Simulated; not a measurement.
The gradient vanishes at this geometry of C2H6Al, reached from a start meant as Al(Me)2 (point group C2v).

```xyz
9

Al    -0.0001    -0.7864     0.0000
C      1.7699     0.0625     0.0000
H      2.7155     0.5789     0.0000
H      1.8542    -1.0231     0.0000
H      0.9403     0.7740     0.0000
C     -1.7699     0.0629     0.0000
H     -2.7154     0.5796     0.0000
H     -1.8544    -1.0226     0.0000
H     -0.9401     0.7742     0.0000
```
Charge 0, spin multiplicity 2.

**Question.** Is this stationary point a minimum or a saddle point for PBE0/def2-TZVP, unrestricted? Give the evidence from the Hessian.

**Answer.** Saddle of order 5. Harmonic wavenumbers (cm⁻¹): 1477i, 1330i, 402i, 308i, 282i, 252 (the lowest ones). The lowest imaginary mode moves mainly H5, H9, H8, H4. Stepping along it and relaxing lowers the energy by 487.5 kJ/mol: the short Al–H contacts of the shown geometry open, leaving the intended bonding, SMILES [CH3][Al][CH3], and the point group is then C2v (minimum). At the final point <S²> = 0.75.  The drop is so large because both carbons are planar in the shown geometry and become tetrahedral on the way.
